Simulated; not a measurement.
Neutral livermorium inside a hard spherical wall (all orbitals vanish at R), configuration held at [Rn] 5f14 6d10 7s2 7p4 and not refilled when levels cross. Calculated with a radial shooting solver on a logarithmic mesh with Libxc functionals: scalar-relativistic Kohn-Sham, r2SCAN, spin-unpolarised, spherical densities, finite nucleus; meta-GGA in the generalised Kohn-Sham scheme; Fermi nuclear charge, rms radius 6.12 fm (estimated from 0.836 A^(1/3) + 0.57 fm). Eigenvalues in eV, with the zero of energy where the potential of the charges vanishes at infinity; a dash marks a level that is unbound or too diffuse for the functional's potential to be trusted. A positive occupied level is held by the wall or, in an anion where self-interaction has pushed it up, behind a barrier. The pressure on the wall is -dE/dV.

| R (bohr) | E (hartree) | kinetic (hartree) | e(6p) | e(6d) | e(7s) | e(7p) | e(7d, empty) | e(6f, empty) | pressure (GPa) |
|---|---|---|---|---|---|---|---|---|---|
| free | -51652.0305 | 70733.925 | -96.480 | -27.201 | -22.172 | -5.359 | - | - | 0 |
| 20 | -51652.0305 | 70733.925 | -96.480 | -27.201 | -22.172 | -5.359 | - | - | < 0.0001 |
| 10 | -51652.0301 | 70733.930 | -96.449 | -27.170 | -22.144 | -5.335 | 2.428 | 5.362 | 0.0115 |
| 8 | -51652.0258 | 70733.966 | -96.240 | -26.966 | -21.957 | -5.166 | 3.606 | 7.537 | 0.216 |
| 7 | -51652.0141 | 70734.048 | -95.862 | -26.598 | -21.629 | -4.845 | 4.835 | 9.116 | 0.969 |
| 5 | -51651.8315 | 70735.034 | -93.030 | -23.898 | -19.295 | -1.959 | 12.153 | 15.287 | 24.1 |
| 3 | -51648.1402 | 70752.235 | -75.070 | -7.409 | -1.827 | 26.317 | 62.189 | 42.687 | 1830 |
| 2.5 | -51641.7973 | 70779.360 | -58.602 | 9.177 | 20.536 | 61.463 | 113.50 | 67.932 | 7910 |
| 1.5 | -51533.2489 | 71168.012 | 75.076 | 177.87 | 307.83 | 443.67 | 571.46 | 298.57 | 365000 |

Timing: 9 timed runs behind this took 0.12 to 0.14 s of wall time each (median 0.13 s), on one thread (processor not recorded).
